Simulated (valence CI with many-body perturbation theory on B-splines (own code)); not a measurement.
Values are calculated unless marked as measured or tabulated.
## Ladder of approximations for U XI

Level of theory: configuration interaction combined with many-body perturbation theory (CI+MBPT): four valence electrons over a frozen Dirac-Fock core [Xe] 4f14 5d10, a basis of 8 s, 8 p, 9 d, 9 f, 6 g, 3 h, 2 i functions for each j, with the one-electron correlation potential Σ1, the two-electron term Σ2, the three-electron term Σ3, Breit, model QED; selected CI, second order for the rest, scaled by the run's own slope (own B-spline code, finite nucleus).

No measured spectrum was set against this ion. As an estimate, levels hold to about 250 cm⁻¹ or 0.2 % of their energy and the worst to 1 %, as in measured heavy ions of charge 2 to 7; those with d or f electrons hold less well. Core correlation moves these levels by up to 20000 cm⁻¹, and in measured spectra 5 to 20 % of such shifts remained as error; rates that hang on mixing are uncertain with them.

Each rung adds one term. CI alone is the Dirac-Coulomb CI over the frozen core; QED comes last and gives the full result, which names the levels. Energies are above (6s^2 6p1/2^2) J=0 on the same rung, in cm⁻¹.

Levels are named by their leading jj configuration (3d3/2^4 stands for four electrons in 3d with j = 3/2), which in mixed levels can hold well under half, so a name can repeat and another be missing.

| Level | CI alone | Σ1 | Σ2 | Σ3 | Breit | QED | Full |
| --- | --- | --- | --- | --- | --- | --- | --- |
| (6s^2 6p1/2 6p3/2) J=1 | 96179 | +2654 | +1351 | +224 | -1134 | +61 | 99335 |
| (6s^2 6p1/2 6p3/2) J=2 | 103215 | +2691 | +579 | +544 | -1179 | +48 | 105898 |
| (5f5/2 6s^2 6p1/2) J=3 | 154845 | +1386 | -10540 | -101 | -2471 | -359 | 142761 |
| (5f5/2 6s^2 6p1/2) J=2 | 164785 | +1541 | -10492 | -442 | -2456 | -348 | 152588 |
| (5f7/2 6s^2 6p1/2) J=3 | 167207 | +2236 | -10905 | -31 | -2735 | -312 | 155461 |
| (5f7/2 6s^2 6p1/2) J=4 | 169523 | +2264 | -10051 | -525 | -2782 | -321 | 158108 |
| (6s^2 6p3/2^2) J=2 | 207725 | +5326 | +1704 | +421 | -2312 | +102 | 212965 |
| (6s^2 6p3/2^2) J=0 | 227012 | +5508 | +518 | +302 | -2303 | +101 | 231138 |
| (5f5/2 6s^2 6p3/2) J=3 | 257420 | +4111 | -8976 | +327 | -3583 | -302 | 248996 |
| (5f5/2 6s^2 6p3/2) J=4 | 263395 | +4486 | -8906 | +4 | -3714 | -289 | 254977 |
| (5f5/2 6s^2 6p3/2) J=2 | 266177 | +4139 | -9645 | -115 | -3576 | -305 | 256675 |
| (5f5/2 6s^2 6p3/2) J=1 | 271661 | +4209 | -10269 | -275 | -3570 | -307 | 261449 |
| (5f7/2 6s^2 6p3/2) J=5 | 270030 | +5008 | -8832 | -385 | -3859 | -260 | 261700 |
| (5f7/2 6s^2 6p3/2) J=3 | 270238 | +4924 | -9357 | +138 | -3849 | -265 | 261829 |
| (5f7/2 6s^2 6p3/2) J=4 | 275699 | +4622 | -9067 | -555 | -3831 | -294 | 266575 |
| (6s 6p1/2^2 6p3/2) J=2 | 259684 | +4275 | +4980 | +224 | -503 | -1188 | 267472 |
| (5f7/2 6s^2 6p3/2) J=2 | 285922 | +5038 | -9806 | -799 | -3877 | -272 | 276206 |
| (6s 6p1/2^2 6p3/2) J=1 | 289149 | +4702 | -156 | +154 | -536 | -1147 | 292167 |
| (5f5/2^2 6s^2) J=4 | 324862 | +2717 | -21965 | -9 | -4822 | -701 | 300083 |

The middle columns are the shifts that each term adds.

Question: How does the ionisation energy move along the ladder, and which term matters most?

Answer: CI alone 157.09, + Σ1 159.27, + Σ2 158.90, + Σ3 158.87, + Breit 158.65, + QED 158.66 eV. The largest step is Σ1, 2.18 eV. NIST lists 158 ± 2.4 eV (theoretical).

Time and hardware: a run of the calculation behind this took 7.8 min of wall time on one thread of Intel Xeon at 2.3 GHz. The host was shared, so the time is rough.
